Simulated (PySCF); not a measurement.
Löwdin shares of the frontier orbitals

Compound: 2-isopropyliminopropane, C6H13N.
Geometry (PBE0-D3(BJ)/def2-SVP, Å), atoms numbered from 1 in this order:
```xyz
20
C6H13N angstrom
C      2.2925    1.1111    0.6927
C      1.2131    0.1961    0.1917
C      1.6816   -1.0762   -0.4841
N      0.0020    0.5418    0.3636
C     -1.0947   -0.2812   -0.0952
C     -1.7543    0.4132   -1.2820
C     -2.0724   -0.4655    1.0589
H      2.9440    1.4353   -0.1362
H      1.8440    1.9907    1.1707
H      2.9395    0.5884    1.4173
H      1.3591   -1.9667    0.0787
H      1.2684   -1.1672   -1.5004
H      2.7769   -1.1056   -0.5590
H     -0.7659   -1.2863   -0.4271
H     -2.6291   -0.1546   -1.6346
H     -1.0488    0.5165   -2.1207
H     -2.0829    1.4233   -0.9925
H     -2.4369    0.5138    1.4051
H     -1.5828   -0.9619    1.9103
H     -2.9350   -1.0770    0.7520
```

The calculation used TDDFT CAM-B3LYP/def2-SVPD, vertical, gas phase, core orbitals frozen in the response (PySCF 2.14.0, density-fitted response routines).

Kohn–Sham orbitals with the atoms that hold most of them (Löwdin shares over 4%, at most four atoms; ? is withheld):

```csv
orbital,ε (eV),atoms
HOMO-3,-11.15,"C7 25%, C6 23%, H19 14%, H16 12%"
HOMO-2,-10.73,"C5 24%, C7 17%, C6 14%, H14 9%"
HOMO-1,-9.16,?
HOMO,-8.26,?
LUMO,?,"C3 19%, C1 11%, H12 9%, H13 8%"
LUMO+1,1.32,"C2 30%, N4 25%, C3 8%, C1 6%"
LUMO+2,1.92,"C7 14%, C1 12%, C6 11%, H20 9%"
```

(1) Give the leading atoms of the HOMO-1.

(2) Give the leading atoms of the HOMO.

(3) What is the LUMO energy, and the HOMO–LUMO gap?

Answers

(1) N4 (bonded to 2 C) 36%; C2 (bonded to 2 C and N) 23%; C5 (bonded to 2 C, N and H) 8%; C6 (bonded to C and 3 H) 7%. By element: carbon 38% or more, nitrogen 36%.

(2) N4 (bonded to 2 C) 57%; C5 (bonded to 2 C, N and H) 12%; C2 (bonded to 2 C and N) 9%; C3 (bonded to C and 3 H) 6%. By element: nitrogen 57%, carbon 28% or more.

(3) ε(LUMO) = 1.21 eV; the gap is 9.47 eV (0.3479 hartree).

**Question.** How does S1 compare with the orbital gap of 9.47 eV?

**Answer.** S1 is at 5.17 eV (f = 0.0028), 4.30 eV below the gap, made of HOMO→LUMO+1 (89%). Its leading pair isn't HOMO and LUMO; the energies of that pair differ by 9.58 eV. 

**Question.** One configuration dominates each of S1, S2, S3 and S4. Which, and how do the shares of the two leading atoms of either orbital change from the occupied to the empty one?

**Answer.** 
- S1 (5.17 eV, f 0.0028), HOMO→LUMO+1 (89%): N4 57% → 25%, C5 12% → at most 6%, C2 9% → 30%
- S2 (6.78 eV, f 0.022), HOMO→LUMO (89%): N4 57% → at most 8%, C5 12% → at most 8%, C3 6% → 19%, C1 at most 7% → 11%
- S3 (7.52 eV, f 0.376), HOMO-1→LUMO+1 (80%): N4 36% → 25%, C2 23% → 30%
- S4 (7.61 eV, f 0.0068), HOMO-1→LUMO (85%): N4 36% → at most 8%, C2 23% → at most 8%, C3 at most 8% → 19%, C1 at most 8% → 11%

Löwdin shares depend on the basis, the more so with diffuse functions.

On Arm Neoverse V1, one thread, no GPU, shared host with 32 logical CPUs at a one-minute load of 16, this took 62 s of wall time and 1.2 GiB of memory at its peak.

One conformer stands for the species.
